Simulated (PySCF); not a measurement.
These 3 structures share the formula C4H14N2Si. Level of theory: PBE0-D3(BJ)/def2-SVP geometry optimisation, gas phase (PySCF). One conformer each; no zero-point energy, no entropy. No frequencies were run at this level. Point groups hold within 0.08 Å.

Question: Order them by energy at this level, lowest first, and give relative energies in kcal/mol.
A. SiMe2(NHMe)2, `CN[Si](C)(C)NC`
B. `[CH3:1][C:2]([CH3:3])([CH3:4])[NH:5][SiH2:6][NH2:7]` with C2–N5–Si6–N7 -173°, N5–Si6–N7–H 66° and -150°
C. `[CH3:1][N:2]([CH3:3])[SiH2:4][N:5]([CH3:6])[CH3:7]` with C1–N2–Si4–N5 -51°, N2–Si4–N5–C6 141°

Answer: A (0.0), B (8.7), C (29.2).

```
          SMILES      E (Eh)  E rel (kcal/mol)  dipole (D)  point group     A, B, C (MHz)
  CN[Si](C)(C)NC  -559.19694               0.0        0.01           C2  1904, 1889, 1420
CC(C)(C)N[SiH2]N  -559.18310               8.7        0.88           C1  3760, 1134, 1094
CN(C)[SiH2]N(C)C  -559.15046              29.2        0.85           C2  3671, 1250, 1181
```

Q: How do the relative energies change in single points at PBE0/pcSseg-1 (no added dispersion term) on the same geometries?

A: 
```tsv
SMILES	PBE0-D3(BJ)/def2-SVP (kcal/mol)	PBE0/pcSseg-1 (kcal/mol)	shift
CN[Si](C)(C)NC	0.0	0.0	0.0
CC(C)(C)N[SiH2]N	8.7	9.0	+0.3
CN(C)[SiH2]N(C)C	29.2	31.3	+2.1
```

Each column counts from its own lowest isomer. The order is unchanged; the largest shift is 2.1 kcal/mol.

Wall times with 21 atoms in the input: PBE0/pcSseg-1 NMR shielding (3 runs), 14 to 34 s each; PBE0-D3(BJ)/def2-SVP geometry optimisation (3 runs), 51 s to 2.7 min each. They ran on 1 to 2 threads of AMD EPYC 9R45 or Arm Neoverse V1 (where recorded). This isn't a like-for-like benchmark. Some hosts were shared with other jobs, which can slow a run.
